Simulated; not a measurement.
Program: an electronic-structure code.

Input file:

```yaml
crystal:
  lattice:
    - [11.518769, 0.0, 0.0]
    - [3.83959, 6.650365, 0.0]
    - [0.0, 0.0, 20.128765]
  atoms:
    - { symbol: H, position: [0.1111111, 0.1666667, 0.0496801] }
    - { symbol: H, position: [0.4444444, 0.1666667, 0.0496801] }
    - { symbol: H, position: [0.7777778, 0.1666667, 0.0496801] }
    - { symbol: H, position: [0.1111111, 0.6666667, 0.0496801] }
    - { symbol: H, position: [0.4444444, 0.6666667, 0.0496801] }
    - { symbol: H, position: [0.7777778, 0.6666667, 0.0496801] }
    - { symbol: Si, position: [0.1111111, 0.1666667, 0.1242004] }
    - { symbol: Si, position: [0.4444444, 0.1666667, 0.1242004] }
    - { symbol: Si, position: [0.7777778, 0.1666667, 0.1242004] }
    - { symbol: Si, position: [0.1111111, 0.6666667, 0.1242004] }
    - { symbol: Si, position: [0.4444444, 0.6666667, 0.1242004] }
    - { symbol: Si, position: [0.7777778, 0.6666667, 0.1242004] }
    - { symbol: Si, position: [-0.11154511, 0.3341634, 0.1614894] }
    - { symbol: Si, position: [0.22208952, 0.3335463, 0.16145589] }
    - { symbol: Si, position: [0.55541293, 0.33360151, 0.16143435] }
    - { symbol: Si, position: [-0.11141599, 0.83334225, 0.16154725] }
    - { symbol: Si, position: [0.222375, 0.83320524, 0.16159473] }
    - { symbol: Si, position: [0.55555036, 0.83328321, 0.16151417] }
    - { symbol: Si, position: [-0.11158689, 0.33363294, 0.27815732] }
    - { symbol: Si, position: [0.2218103, 0.3333299, 0.27807193] }
    - { symbol: Si, position: [0.55480453, 0.3340545, 0.27800666] }
    - { symbol: Si, position: [-0.11123657, 0.8339399, 0.27818646] }
    - { symbol: Si, position: [0.22149071, 0.83353007, 0.27824847] }
    - { symbol: Si, position: [0.55537754, 0.83341888, 0.27824165] }
    - { symbol: Si, position: [-0.00053322, 0.00083125, 0.31213864], spin: 0.23 }
    - { symbol: Si, position: [0.33269703, 0.00016447, 0.31538676] }
    - { symbol: Si, position: [0.66628874, 0.00091887, 0.31535234] }
    - { symbol: Si, position: [-0.00043087, 0.50043001, 0.31540428] }
    - { symbol: Si, position: [0.33246746, 0.50045289, 0.31539673] }
    - { symbol: Si, position: [0.66617099, 0.5000193, 0.31545998] }
    - { symbol: F, position: [0.33256596, -0.00118432, 0.39575982] }
    - { symbol: F, position: [0.66746405, -0.00057842, 0.39572921] }
    - { symbol: F, position: [0.00042468, 0.49843295, 0.39580045] }
    - { symbol: F, position: [0.33297333, 0.49887643, 0.3957816] }
    - { symbol: F, position: [0.66700841, 0.49702561, 0.39582519] }
    - { symbol: Ge, position: [0.5411948, 0.3450691, 0.56988498] }
    - { symbol: H, position: [0.64719548, 0.13947388, 0.54333353] }
    - { symbol: H, position: [0.56685861, 0.5087752, 0.54260303] }
    - { symbol: H, position: [0.40141004, 0.38803865, 0.54934582] }
    - { symbol: H, position: [0.54951949, 0.34357676, 0.64597751] }
magnetization:
  spin_polarized: true
basis:
  ecutwfc: 420.0
kpoints:
  mp_grid: { grid: [1, 2, 1] }
hamiltonian:
  xc: pbesol
  pseudopotentials: { kind: paw, paw: { folder: soft_1 } }
scf:
  occupations: { method: gaussian, width: 0.05 }
  lower_state_search: "off"
  max_iter: 68
neb:
  images: 3
  f_tol: 0.05
  max_iterations: 8
  order_check: false
  constraints: [{ sites: [0, 1, 2, 3, 4, 5, 6, 7, 8, 9, 10, 11] }]
  final_atoms:
    - { symbol: H, position: [0.11111112, 0.16666666, 0.04968015] }
    - { symbol: H, position: [0.44444446, 0.16666666, 0.04968015] }
    - { symbol: H, position: [0.77777781, 0.16666666, 0.04968015] }
    - { symbol: H, position: [0.11111112, 0.66666663, 0.04968015] }
    - { symbol: H, position: [0.44444446, 0.66666663, 0.04968015] }
    - { symbol: H, position: [0.77777781, 0.66666663, 0.04968015] }
    - { symbol: Si, position: [0.11111112, 0.16666666, 0.12420037] }
    - { symbol: Si, position: [0.44444446, 0.16666666, 0.12420037] }
    - { symbol: Si, position: [0.77777781, 0.16666666, 0.12420037] }
    - { symbol: Si, position: [0.11111112, 0.66666663, 0.12420037] }
    - { symbol: Si, position: [0.44444446, 0.66666663, 0.12420037] }
    - { symbol: Si, position: [0.77777781, 0.66666663, 0.12420037] }
    - { symbol: Si, position: [-0.11153062, 0.33415593, 0.1615111] }
    - { symbol: Si, position: [0.22207423, 0.33353156, 0.16148229] }
    - { symbol: Si, position: [0.55541663, 0.33356104, 0.1614794] }
    - { symbol: Si, position: [-0.11140249, 0.83331964, 0.16156598] }
    - { symbol: Si, position: [0.22236598, 0.83324343, 0.16159123] }
    - { symbol: Si, position: [0.55553023, 0.83328545, 0.16147382] }
    - { symbol: Si, position: [-0.11169218, 0.33364209, 0.2781868] }
    - { symbol: Si, position: [0.22179135, 0.33323556, 0.27809744] }
    - { symbol: Si, position: [0.55475716, 0.33395479, 0.27807885] }
    - { symbol: Si, position: [-0.11124034, 0.8338673, 0.27820819] }
    - { symbol: Si, position: [0.22142228, 0.83356996, 0.27823269] }
    - { symbol: Si, position: [0.55527276, 0.8332702, 0.2781477] }
    - { symbol: Si, position: [-0.00059034, 0.00083028, 0.31215944] }
    - { symbol: Si, position: [0.33267655, 8.031e-05, 0.31541082] }
    - { symbol: Si, position: [0.66624627, 0.00060515, 0.31527088] }
    - { symbol: Si, position: [-0.00045335, 0.50034511, 0.31542471] }
    - { symbol: Si, position: [0.33234234, 0.50052165, 0.31539783] }
    - { symbol: Si, position: [0.66606623, 0.5000176, 0.31549003] }
    - { symbol: F, position: [0.33243923, -0.00114052, 0.39577087] }
    - { symbol: F, position: [0.66760376, -0.00117569, 0.39565876] }
    - { symbol: F, position: [0.00045367, 0.49832992, 0.39581601] }
    - { symbol: F, position: [0.33241482, 0.49916233, 0.39578211] }
    - { symbol: F, position: [0.66689166, 0.49728181, 0.39589473] }
    - { symbol: Ge, position: [0.61146735, 0.29733531, 0.56392176] }
    - { symbol: H, position: [0.7461002, 0.19788839, 0.52750782] }
    - { symbol: H, position: [0.55992792, 0.52272545, 0.57151671] }
    - { symbol: H, position: [0.50972803, 0.26505173, 0.52501325] }
    - { symbol: H, position: [0.63094034, 0.20299729, 0.63312479] }
  optimiser: cg
```

Launched with:

```bash
$ dft run input.yaml --threads 4 --pin off --max-ram 10240MiB --backend cpu --events-out ev --progress --plain --runs-dir out
```

Q: Does this input run?

A: The input was rejected before any iteration.

```
Error: YAML parse error: error: line 107 column 14: unknown variant `cg`, expected one of quadratic_models, fire, lbfgs
   --> <input>:107:14
    |
105 |     - { symbol: H, position: [0.50972803, 0.26505173, 0.52501325] }
106 |     - { symbol: H, position: [0.63094034, 0.20299729, 0.63312479] }
107 |   optimiser: cg
    |              ^ unknown variant `cg`, expected one of quadratic_models, fire, lbfgs
108 | checkpoint: { write: ck, compress: false, write_wavefunctions: false, write_ev…
```

Run time: the PBEsol path search behind this (40 atoms in its input) lasted 0.02 s of wall time on 4 threads of Arm Neoverse V1. The host was shared with other jobs. The program was a development build.
